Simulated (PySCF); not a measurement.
# Substituent effects on chemical shifts

Parent skeleton `[CH2:1]=[CH:2][SiH:3]([OH:4])[SiH2:5][NH:6][CH3:7]`; one hydrogen on atom 2 is replaced by X. Hydrogens on one atom are averaged.

In vacuum, relativity neglected, averaged over atoms made equivalent by symmetry, fast rotation or ring inversion, one conformer. NMR shieldings at PBE0/pcSseg-1/GIAO; structure optimised with GFN2-xTB; PySCF 2.14.

Shifts are taken against calculated references (same method and geometry level): 13C and 29Si and 1H vs TMS; 17O against H2O; 15N against NH3.

Task: Give δ (ppm) for X = OCH3, CONH2, CH3, CHO, CH2OH, OSiH3, CH2CN, vinyl.

Result: 
```csv
X,SMILES,C1,C2,Si3,O4,Si5,N6,C7,H(C1),H(Si3)
OCH3,C=C(OC)[Si@H](O)[SiH2]NC,96.5,173.0,-18.2,4.9,-48.5,5.5,35.4,4.55,5.84
CONH2,C=C(C(N)=O)[Si@@H](O)[SiH2]NC,135.8,158.9,-13.8,29.2,-59.8,2.4,35.2,6.30,5.06
CH3,C=C(C)[Si@@H](O)[SiH2]NC,132.6,154.5,-13.6,14.7,-56.3,2.1,35.3,5.86,5.33
CHO,C=C(C=O)[Si@@H](O)[SiH2]NC,156.6,155.9,-13.1,14.2,-55.0,4.4,35.3,6.82,6.19
CH2OH,C=C(CO)[Si@@H](O)[SiH2]NC,124.9,162.5,-22.6,8.4,-54.2,12.4,35.2,5.72,5.50
OSiH3,C=C(O[SiH3])[Si@@H](O)[SiH2]NC,105.7,173.9,-16.9,16.0,-56.2,-0.5,34.9,4.94,5.12
CH2CN,C=C(CC#N)[Si@@H](O)[SiH2]NC,135.7,151.8,-16.7,8.6,-56.5,5.3,35.1,5.97,5.60
vinyl,C=CC(=C)[Si@H](O)[SiH2]NC,130.3,160.9,-12.2,16.8,-54.8,3.2,35.5,5.89,5.40
```

Task: Which position responds most, and to which substituents?

Result: C1: from 96.5 ppm with OCH3 to 156.6 ppm with CHO.

Experimental scales use liquid or dissolved standards, which lie at an offset from isolated H2O (liquid H2O: subtract about 36 ppm) and NH3 (liquid NH3: subtract about 20 ppm).

Time and hardware: 8 timed runs behind this (PBE0/pcSseg-1 NMR shielding; inputs of 20 to 22 atoms) took 54 s to 2.9 min of wall time each (median 1.7 min), on one thread of various Arm Neoverse and Intel Xeon processors. The hosts were shared with other jobs, which can slow a run.
